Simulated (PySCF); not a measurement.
# Electron correlation in Rn²⁺ (radon, charge +2)

[Xe] 4f14 5d10 6s2 6p4, high-spin 3P determinant. Computed with PySCF 2.14 in cc-pVDZ-PP with ECP60MDF (4s3p2d, 23 functions), with scalar relativity through the core potential. Frozen: 5s2 5p6 5d10; 6 electrons correlated.

MP2 pair energies summed by pair of shells (mhartree):

```tsv
pair	energy	share (%)
6p-6p	-24.55	50.9
6s-6p	-20.75	43.0
6s-6s	-2.93	6.1
```

Total MP2 correlation energy: -48.22 mhartree.

Same-spin part -12.46 and opposite-spin part -35.77 mhartree; SCS-MP2 scales them by 1/3 and 6/5 to -47.07 mhartree.

```
  level  correlation energy (mhartree)
   CCSD                         -58.25
    (T)                          -0.42
CCSD(T)                         -58.67
```

Diagnostics: T1 = 0.0054, D1 = 0.0134, largest double amplitude 0.050.

Spin-orbit coupling is strong in this species (close to jj coupling), so the high-spin LS determinant is a model state, not a physical level.

Cost of the coupled-cluster step: 0.16 s of wall time on 1 thread of AMD EPYC 7R43 64-Core Processor (shared host), for 6 correlated electrons.

Spin-orbit coupling is strong in this species, so the high-spin LS determinant is a model state.
